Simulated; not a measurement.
(H2Al-mu-Et)2 (C₄H₁₄Al₂). The state is a singlet with charge 0. Geometry PBE0-D4/def2-SVP, basis def2-TZVP.

Cartesian coordinates in Å:
```
Al 1.3942 0.1274 0.4547
Al -0.7525 -0.5346 -0.7145
C -0.3488 -0.7679 1.3773
C -0.9219 -2.1901 1.4708
C 0.6530 0.9573 -1.3798
C 0.1479 2.3977 -1.2571
H 1.7150 1.4114 1.3309
H 2.4307 -1.0435 0.1745
H -2.1699 0.1760 -0.7772
H -0.4102 -1.8882 -1.4741
H 0.4620 -0.7182 2.1371
H -1.0734 -0.0252 1.7568
H -1.8108 -2.3299 0.8305
H -1.2374 -2.4317 2.4980
H -0.1824 -2.9387 1.1503
H 1.7480 0.9546 -1.5715
H 0.3173 0.5171 -2.3430
H 0.5549 2.8891 -0.3609
H 0.4329 3.0069 -2.1294
H -0.9487 2.4302 -1.1734
```

```csv
run,HOMO (eV),LUMO (eV)
A,-6.59,-0.82
B,-8.95,0.69
C,-6.86,-0.38
D,-7.03,-0.72
E,-7.80,-0.05
F,-6.55,-0.71
```

Another isomer (singlet) lies 1.86 eV lower at PBE0-D4/def2-TZVP; other spin states weren't run for this one.

Q: The runs used B97M-V, BHLYP, PBE, PBE0, r2SCAN, revPBE. Estimate which is which.

A: A PBE (0 % exact exchange); B BHLYP (50 % exact exchange); C r2SCAN (0 % exact exchange); D B97M-V (0 % exact exchange); E PBE0 (25 % exact exchange); F revPBE (0 % exact exchange). Exact exchange lowers occupied and raises empty levels; among semilocal functionals meta-GGAs tend to open the gap a little, and such runs are hard to tell apart. The gap grows from 5.77 eV (PBE) to 9.65 eV (BHLYP).

Cost: 6 timed runs behind this (inputs of 20 atoms) took 3.1 to 16 s of wall time each (median 5.2 s), on 4 threads of Arm Neoverse V2. For example: PBE0-D4/def2-TZVP single point, 4.9 s; B97M-V/def2-TZVP single point, 16 s. Launch command: `dft run in.yaml --threads 4 --pin off --events-out ev --progress --plain --max-ram 4787MiB`. This isn't a like-for-like benchmark. The hosts were shared, so the times are rough. The program was a development build.
